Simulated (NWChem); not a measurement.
System: CH7BO; SMILES of its parts B.CO

NWChem input:

```
start job
memory heap 200 mb stack 900 mb global 1100 mb
geometry units angstroms noautoz
  B     -0.255256     1.412396     0.011451
  H     -0.911315     1.370954    -1.023150
  H     -0.920802     1.413528     1.032440
  H      0.668891     2.208060    -0.005128
  C     -0.294140    -1.194585    -0.021079
  O      0.525078    -0.032186     0.061248
  H     -0.883144    -1.191580    -0.950645
  H     -0.974952    -1.152887     0.836749
  H      0.336626    -2.091968     0.045336
  H      1.187666    -0.028638    -0.641222
end
basis spherical
  B library def2-svp
  H library def2-svp
  C library def2-svp
  O library def2-svp
end
dft
  xc r2scan
  grid coarse
  iterations 150
  mulliken
end
task dft gradient
```

Parts of the log:

```
             Northwest Computational Chemistry Package (NWChem) 7.3.0
             --------------------------------------------------------

 C1  symmetry detected

                             Geometry "geometry" -> ""
                             -------------------------

 Output coordinates in angstroms (scale by  1.889725989 to convert to a.u.)

  No.       Tag          Charge          X              Y              Z
 ---- ---------------- ---------- -------------- -------------- --------------
    1 B                    5.0000    -0.25291965     1.40437382    -0.00050111
    2 H                    1.0000    -0.88039737     1.34617367    -1.05188807
    3 H                    1.0000    -0.94586841     1.41217489     1.00206183
    4 H                    1.0000     0.66557892     2.20672248    -0.00137423
    5 C                    6.0000    -0.27211850    -1.20302738    -0.00374090
    6 O                    8.0000     0.53617008    -0.03363619     0.08714976
    7 H                    1.0000    -0.83573305    -1.21507959    -0.94884464
    8 H                    1.0000    -0.97620000    -1.15664439     0.83484747
    9 H                    1.0000     0.36306814    -2.09482423     0.09011668
   10 H                    1.0000     1.21750037    -0.03313816    -0.59716620

 Effective nuclear repulsion energy (a.u.)      81.0238170311

                                 NWChem DFT Module
                                 -----------------

 Summary of "ao basis" -> "ao basis" (spherical)
 ------------------------------------------------------------------------------
       Tag                 Description            Shells   Functions and Types
 ---------------- ------------------------------  ------  ---------------------
 B                          def2-svp                 6       14   3s2p1d
 H                          def2-svp                 3        5   2s1p
 C                          def2-svp                 6       14   3s2p1d
 O                          def2-svp                 6       14   3s2p1d

            General Information
            -------------------
          SCF calculation type: DFT
          Wavefunction type:  closed shell.
          No. of atoms     :    10
          No. of electrons :    26
           Alpha electrons :    13
            Beta electrons :    13
          Charge           :     0
          Spin multiplicity:     1
          Use of symmetry is: off; symmetry adaption is: off
          Maximum number of iterations: 150
          AO basis - number of functions:    77
                     number of shells:    39
          Convergence on energy requested:  1.00D-06
          Convergence on density requested:  1.00D-05
          Convergence on gradient requested:  5.00D-04

              XC Information
              --------------
                      r^2SCAN Method XC Functional
               r^2SCAN metaGGA Exchange Functional  1.000
                     r^2SCAN Correlation Potential  1.000

             Grid Information
             ----------------
          Grid used for XC integration:  coarse
          Radial quadrature: Mura-Knowles
          Angular quadrature: Lebedev.
          Tag              B.-S. Rad. Rad. Pts. Rad. Cut. Ang. Pts.
          ---              ---------- --------- --------- ---------
          B                   0.85       35          10.0       302
          H                   0.35       35          11.0       302
          C                   0.70       35          10.0       302
          O                   0.60       35           7.0       302
          Grid pruning is: on
          Number of quadrature shells:   350
          Spatial weights used:  Erf1

      Superposition of Atomic Density Guess
      -------------------------------------

 Sum of atomic energies:        -140.31491212

      Non-variational initial energy
      ------------------------------

 Total energy =    -141.881611
 1-e energy   =    -349.229725
 2-e energy   =     126.324297
 HOMO         =      -0.371251
 LUMO         =       0.057154

     ---------------------------------------------
      Total Density - Mulliken Population Analysis
     ---------------------------------------------

    Atom       Charge   Shell Charges
 -----------   ------   -------------------------------------------------------
    1 B    5     5.13   1.99  0.89  0.25  1.43  0.52  0.06
    2 H    1     1.09   0.74  0.34  0.01
    3 H    1     1.09   0.74  0.33  0.01
    4 H    1     1.08   0.74  0.33  0.01
    5 C    6     5.85   1.99  0.92  0.21  1.83  0.86  0.04
    6 O    8     8.36   1.99  1.07  0.60  2.90  1.79  0.01
    7 H    1     0.92   0.69  0.21  0.02
    8 H    1     0.92   0.69  0.21  0.02
    9 H    1     0.91   0.68  0.21  0.02
   10 H    1     0.64   0.52  0.06  0.06

   convergence    iter        energy       DeltaE   RMS-Dens  Diis-err
 ---------------- ----- ----------------- --------- --------- ---------
 d= 0,ls=0.0,diis     1   -142.1173747809 -2.23D+02  8.06D-03  2.91D-01
 d= 0,ls=0.0,diis     2   -142.1417564073 -2.44D-02  3.66D-03  1.19D-01
 d= 0,ls=0.0,diis     3   -142.1535866131 -1.18D-02  1.21D-03  2.42D-02
 d= 0,ls=0.0,diis     4   -142.1563230093 -2.74D-03  3.30D-04  1.53D-03
 d= 0,ls=0.0,diis     5   -142.1564547574 -1.32D-04  9.77D-05  1.98D-04
  Resetting Diis
 d= 0,ls=0.0,diis     6   -142.1564740315 -1.93D-05  1.75D-05  1.90D-06
 d= 0,ls=0.0,diis     7   -142.1564742701 -2.39D-07  5.31D-06  6.00D-08

         Total DFT energy =     -142.156474270085
      One electron energy =     -351.595684419538
           Coulomb energy =      148.961746588501
    Exchange-Corr. energy =      -20.546353470169
 Nuclear repulsion energy =       81.023817031122

 Numeric. integr. density =       25.999972039024

                       DFT Final Molecular Orbital Analysis
                       ------------------------------------

 Vector   11  Occ=2.000000D+00  E=-3.283021D-01
              MO Center=  8.6D-02,  9.0D-03,  6.7D-02, r^2= 2.6D+00
   Bfn.  Coefficient  Atom+Function         Bfn.  Coefficient  Atom+Function
  ----- ------------  ---------------      ----- ------------  ---------------
    49      0.322232   6 O  pz               47      0.282806   6 O  px
    52      0.233628   6 O  pz               58      0.224718   7 H  s
    50      0.205650   6 O  px               48     -0.204500   6 O  py
    68     -0.178618   9 H  s                35     -0.174299   5 C  pz
     5     -0.148365   1 B  py               20      0.142504   3 H  s

 Vector   12  Occ=2.000000D+00  E=-2.551479D-01
              MO Center= -1.1D-01,  1.6D+00,  2.3D-01, r^2= 1.8D+00
   Bfn.  Coefficient  Atom+Function         Bfn.  Coefficient  Atom+Function
  ----- ------------  ---------------      ----- ------------  ---------------
    25     -0.335577   4 H  s                 4      0.326952   1 B  px
    20      0.285278   3 H  s                26     -0.181914   4 H  s
     5      0.171161   1 B  py               21      0.150087   3 H  s
     6     -0.145858   1 B  pz                7     -0.133080   1 B  px
     9      0.067539   1 B  pz               34     -0.064279   5 C  py

 Vector   13  Occ=2.000000D+00  E=-2.444959D-01
              MO Center= -4.7D-01,  1.3D+00, -2.5D-01, r^2= 1.9D+00
   Bfn.  Coefficient  Atom+Function         Bfn.  Coefficient  Atom+Function
  ----- ------------  ---------------      ----- ------------  ---------------
    15      0.353583   2 H  s                 6      0.348333   1 B  pz
    16      0.227266   2 H  s                20     -0.216597   3 H  s
    49      0.190258   6 O  pz               21     -0.149743   3 H  s
    25     -0.134618   4 H  s                52      0.129678   6 O  pz
     4      0.117503   1 B  px                9     -0.102930   1 B  pz

 Vector   14  Occ=0.000000D+00  E= 8.859712D-03
              MO Center=  7.0D-01, -1.5D-01, -4.6D-01, r^2= 3.5D+00
   Bfn.  Coefficient  Atom+Function         Bfn.  Coefficient  Atom+Function
  ----- ------------  ---------------      ----- ------------  ---------------
    46      0.856645   6 O  s                74     -0.847251  10 H  s
    32      0.434360   5 C  s                37     -0.402497   5 C  py
     3      0.337450   1 B  s                69     -0.332172   9 H  s
    59     -0.279726   7 H  s                45      0.259507   6 O  s
    36     -0.245617   5 C  px                8      0.233669   1 B  py

[...]

                         DFT ENERGY GRADIENTS

    atom               coordinates                        gradient
                 x          y          z           x          y          z
   1 B      -0.477949   2.653882  -0.000947    0.001765  -0.002791   0.000090
   2 H      -1.663710   2.543899  -1.987780   -0.000218   0.000221  -0.000263
   3 H      -1.787432   2.668624   1.893622   -0.000381   0.000280   0.000402
   4 H       1.257762   4.170101  -0.002597    0.000242   0.000539  -0.000026
   5 C      -0.514229  -2.273392  -0.007069    0.003548   0.005143   0.000535
   6 O       1.013215  -0.063563   0.164689   -0.002852  -0.003277  -0.003528
   7 H      -1.579306  -2.296167  -1.793056    0.000227  -0.000102   0.000345
   8 H      -1.844751  -2.185741   1.577633   -0.000072  -0.000303  -0.000038
   9 H       0.686099  -3.958644   0.170296   -0.000158   0.000013  -0.000035
  10 H       2.300742  -0.062622  -1.128480   -0.002101   0.000278   0.002518
```

Level: r2SCAN/def2-SVP. Coordinates come from a PBE0/def2-SVP optimisation.
